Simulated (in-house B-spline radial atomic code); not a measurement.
# Rn⁸⁺: [Kr] (4d3/2)4 (4d5/2)5 4f14 5s2 5p6 5d10 6s1 (with a hole in an inner shell)

Method: Dirac-Hartree-Fock, average of the jj configuration, Fermi nucleus of rms radius 5.6915 fm. Calculated with a B-spline radial code for spherical atoms.

Effective charges: Z_r = [3n² - l(l+1)]/(2<r>) from the radius, Z_e = n√(-2ε) from the energy, and Slater's rules. Values are occupation-weighted means over j. An effective charge above Z reflects the relativistic contraction of the inner shells.

```tsv
shell	electrons	ε (eV)	<r> (bohr)	Z_r	Z_e	Slater
1s	2	-99218	0.01504	99.71	85.40	85.70
2s	2	-18336	0.06249	96.01	73.42	81.85
2p	6	-15780	0.05735	87.18	68.11	81.85
3s	2	-4672.9	0.1623	83.19	55.60	74.75
3p	6	-3927.9	0.1645	76.00	50.97	74.75
3d	10	-3118.2	0.1507	69.67	45.42	64.85
4s	2	-1250.6	0.3553	67.55	38.35	58.25
4p	6	-998.08	0.3775	60.92	34.26	58.25
4d	9	-696.06	0.3961	53.02	28.61	47.20
4f	14	-371.5	0.4011	44.88	20.90	36.45
5s	2	-343.01	0.7654	48.99	25.11	29.20
5p	6	-264.14	0.8512	42.88	22.03	29.20
5d	10	-164.95	1.009	34.18	17.41	15.85
6s	1	-119.69	1.606	33.62	17.80	11.70
```

The least bound orbital is 6s1/2 at -119.7 eV, and it is also the most diffuse (<r> = 1.606 bohr). The part-filled 4d shell lies below the filled 5d shell in orbital energy.

For the 1s electron the small component carries 10.9 % of the norm, the zero-frequency Breit interaction raises the level by 404.2 eV, self-energy by 267.8 eV, and vacuum polarisation lowers it by 60.72 eV.

Time and hardware: the run behind this took 1.1 s (wall time) on one thread (processor not recorded).
